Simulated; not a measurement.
A set of 12 reactions (ligand exchange), with CCSD(T)/CBS values in kJ/mol:

| reaction | ΔE |
| --- | --- |
| `[Cl][GeH2][GeH2][Cl]` + `F[Si](F)(S)Cl` → `F[Si](F)(Cl)[S][GeH2][Cl]` + `[Cl][GeH3]` | -26.0 |
| `O[Si](F)(Cl)O[SiH3]` + `N=C(O)F` → `O/C(F)=N/[SiH3]` + `O[Si](O)(F)Cl` | 54.4 |
| `BC(F)OC#C` + `[OH][GeH2][F]` → `B[O][GeH2][F]` + `C#COCF` | -151.3 |
| `C[CH]([AlH2])[GeH3]` + `N[SiH2]S` → `N[SiH2][S][AlH2]` + `C[CH2][GeH3]` | -134.5 |
| `C[CH2][AlH][SeH]` + H₂S → `C[CH2][AlH][SH]` + H₂Se | 9.5 |
| `FCOB[SiH3]` + H–F → `FBOCF` + SiH₄ | -172.0 |
| `[OH][Al]([F])[O][SiH3]` + `BO` → `B[O][Al]([OH])[F]` + `O[SiH3]` | 27.9 |
| `N[SiH2]S[SiH2]F` + HCl → `F[SiH2]S[SiH2]Cl` + NH₃ | -40.5 |
| `[OH][GeH]([SiH3])[SH]` + `O=C(O)O` → `O=C(O)O[SiH3]` + `[OH][GeH2][SH]` | -62.7 |
| `C=NB(F)[SiH3]` + H–F → `C=NB(F)F` + SiH₄ | -147.2 |
| `[SiH3]C1([SiH3])[SiH2]S1` + `C[SiH](N)[AlH2]` → `C[SiH]([AlH2])N[SiH3]` + `[SiH3]C1[SiH2]S1` | -53.9 |
| `[NH2][Al]([OH])[Br]` + CH₃OH → `C[O][Al]([OH])[Br]` + NH₃ | -44.0 |

Gas-phase electronic energies from the program, PBE0-D4/def2-TZVP geometries. CCSD(T)/CBS adds triple-zeta CCSD(T) − MP2 to the extrapolated MP2 energy (def2 sets, frozen cores). This one scheme is used for every species. Functionals use def2-TZVPP. B3LYP here is the variant with VWN-RPA as its local correlation; programs differ in this. For Br, Ge, Se outer-core shells are correlated without core-valence functions, which leaves a few kJ/mol of doubt a bond. Scalar relativity is left out up to krypton. One conformer a species, not always the lowest. Close contacts that the SMILES don't draw, and that count in the energies: H···Al 2.00 Å in `C[SiH]([AlH2])N[SiH3]`.

Task: Give the mean, mean absolute and largest difference (level minus CCSD(T)/CBS, kJ/mol) for: PBE-D4, r2SCAN-D4, PBE0-D4, ωB97M-V, B2PLYP, B3LYP, HF/def2-TZVPP, SCS-MP2/def2-TZVPP, CCSD/def2-TZVPP, CCSD(T)/def2-TZVPP, HF/def2-QZVPP, MP2/def2-QZVPP, SCS-MP2/def2-QZVPP, CCSD/CBS(def2). (Best estimate.)

Result: The calculation gave: 
| level | mean | mean absolute | largest |
| --- | --- | --- | --- |
| PBE-D4 | 3.2 | 6.1 | 22.3 |
| r2SCAN-D4 | -2.6 | 3.6 | -8.9 |
| PBE0-D4 | 1.1 | 3.7 | 15.9 |
| ωB97M-V | -2.8 | 2.9 | -10.6 |
| B2PLYP | -3.4 | 4.1 | -15.7 |
| B3LYP | -2.8 | 4.7 | -17.9 |
| HF/def2-TZVPP | -9.9 | 11.7 | -43.7 |
| SCS-MP2/def2-TZVPP | -3.8 | 4.5 | -13.2 |
| CCSD/def2-TZVPP | -1.8 | 3.4 | -11.7 |
| CCSD(T)/def2-TZVPP | -1.2 | 2.2 | -6.6 |
| HF/def2-QZVPP | -10.1 | 12.3 | -44.1 |
| MP2/def2-QZVPP | -2.3 | 2.8 | -5.8 |
| SCS-MP2/def2-QZVPP | -3.3 | 3.7 | -10.6 |
| CCSD/CBS(def2) | -0.6 | 1.5 | -5.2 |

The largest T1 diagnostic in the set is 0.015, for `C=NB(F)[SiH3]` (customary mark 0.02).

CCSD(T)/CBS is a level of theory with its own doubt, and the functionals carry their triple-zeta basis error, so these figures describe this set and don't rank the functionals.

Wall times of runs on species here (2 to 15 atoms): PBE-D4/def2-TZVPP single point (45 runs), 0.2 to 7 s each on 2 to 4 threads, plus one NVIDIA H100 GPU for 3 of the runs; r2SCAN-D4/def2-TZVPP single point (45 runs), 0.45 to 14 s each on 2 to 4 threads, plus one NVIDIA H100 GPU for 3 of the runs; wB97M-V/def2-TZVPP single point (45 runs), 0.55 to 32 s each on 2 to 4 threads, plus one NVIDIA H100 GPU for 3 of the runs; CCSD(T)/def2-QZVPP single point (11 runs), 0.75 to 87 s each on 2 threads, plus one NVIDIA H100 GPU for 3 of the runs; PBE0-D4/def2-TZVP relaxation (45 runs), 0.6 s to 3.4 min each on 2 to 4 threads, plus one NVIDIA H100 GPU for 5 of the runs; PBE0-D4/def2-TZVP vibrational analysis (33 runs), 1.2 s to 6.4 min each on 2 to 4 threads. They ran on various AMD EPYC, Arm Neoverse and Intel Xeon processors (where recorded). Some hosts and some GPUs were shared, so the times are rough. The program was a development build.
